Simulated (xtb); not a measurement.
C₂H₆Bi (SMILES [CH3][Bi+][CH3]), charge +1, singlet, at a GFN2-xTB geometry (such geometries of metal compounds can be far from the true shape), atoms displaced at random by about 0.06 Å a coordinate; GFN2-xTB (xtb).

Starting point, a job that works:

Here is a job for xtb.
```
$ xtb mol.xyz --gfn 2 --chrg 1 --uhf 0 --ohess --json

# file mol.xyz
9

Bi     0.15429424     0.23850565     0.12349925
C      0.52213614    -0.32652325    -1.88517228
H      1.01035754    -1.24229738    -1.99437048
H      1.22091180     0.47358371    -2.32422050
H     -0.35944018    -0.27944745    -2.39884575
C     -1.92874036    -0.65902139     0.11150342
H     -2.15544656    -1.44145184    -0.79724959
H     -2.53757238     0.15389858    -0.12450920
H     -2.16680951    -1.06302207     1.07594911
```

It converges to -9.21725 Eh.

Edit:
```diff
-$ xtb mol.xyz --gfn 2 --chrg 1 --uhf 0 --ohess --json
+$ xtb mol.xyz --gfn 3 --chrg 1 --uhf 0 --ohess --json
```

Problem. What does the program do after this edit?

Solution. --gfn 3 names no method. The program accepts it and gives the same energy as the correct input, -9.21725 Eh, so here the slip does no harm.

Edit:
```diff
-$ xtb mol.xyz --gfn 2 --chrg 1 --uhf 0 --ohess --json
+$ xtb mol.xyz --gfn 2 --chrg 1 --uhf 0 --ohess --optimise --json
```

Problem. Predict the outcome of the edited job.

Solution. An option is misspelt. The program ignores the option; the run is otherwise unchanged.

Edit:
```diff
-$ xtb mol.xyz --gfn 2 --chrg 1 --uhf 0 --ohess --json
+$ xtb mol.xyz --gfn 2 --chrg 1 --uhf 0 --hess --json
```

Problem. Predict the outcome of the edited job.

Solution. --hess was run on a geometry that wasn't optimised. The run ends without an error, but with the wrong result: -9.19454 Eh against -9.21725 Eh for the correct input (14.25 kcal/mol). Signs: gap 0.38 eV in place of 0.51 eV; gradient norm 0.140 Eh/bohr in place of 0.001 Eh/bohr.
